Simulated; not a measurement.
Bh32+, configuration [Xe] 4f14 5d(3/2: 4, 5/2: 3). Calculated with a radial shooting solver on a logarithmic mesh with Libxc functionals: Dirac Kohn-Sham, BLYP, spin-unpolarised, spherical densities, finite nucleus; Fermi nuclear charge, rms radius 5.97 fm (estimated from 0.836 A^(1/3) + 0.57 fm).

Spin-orbit splittings of the eigenvalues, e(l+1/2) - e(l-1/2), with zeta = 2 splitting/(2l+1) and mean radii in bohr:

| shell | occ. | splitting (eV) | zeta (eV) | <r> j=l-1/2 | <r> j=l+1/2 |
|---|---|---|---|---|---|
| 2p | 6 | 8392 | 5595 | 0.03454 | 0.04705 |
| 3p | 6 | 2011 | 1341 | 0.1074 | 0.1296 |
| 3d | 10 | ? | ? | 0.1107 | 0.1169 |
| 4p | 6 | 569.3 | 379.5 | 0.2433 | 0.2839 |
| 4d | 10 | 97.07 | 38.83 | 0.2753 | 0.2863 |
| 4f | 14 | 28.43 | 8.123 | 0.2650 | 0.2701 |
| 5p | 6 | 177.3 | 118.2 | 0.4857 | 0.5510 |
| 5d | 7 | 29.49 | 11.80 | 0.5688 | 0.5856 |

Estimate the 3d splitting.

Answer. 363.1 eV (zeta = 145.3 eV).

Cost: the run behind this needed 0.11 s on one thread (processor not recorded).
